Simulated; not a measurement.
Values are calculated unless marked as measured or tabulated.
Q: The curium ion Cm9+ is in [Rn] 5f1. Code: a radial shooting solver on a logarithmic mesh with Libxc functionals. Model: scalar-relativistic Kohn-Sham, r2SCAN, spin-polarised, spherical densities, finite nucleus; meta-GGA in the generalised Kohn-Sham scheme; Fermi nuclear charge, rms radius of each element as measured or else 0.836 A^(1/3) + 0.57 fm. Open shells are filled with parallel spins first. One electron is removed from 5f, 6s, 6p, 5d in turn, with full relaxation. Which removal costs least, and what does each cost?

A: 5f 150.25 eV; 6p 150.34 eV; 6s 190.08 eV; 5d 276.53 eV. The 5f electron leaves first.

Cost: 5 timed runs behind this needed 0.2 to 0.23 s of wall time each (median 0.21 s), on one thread (processor not recorded).
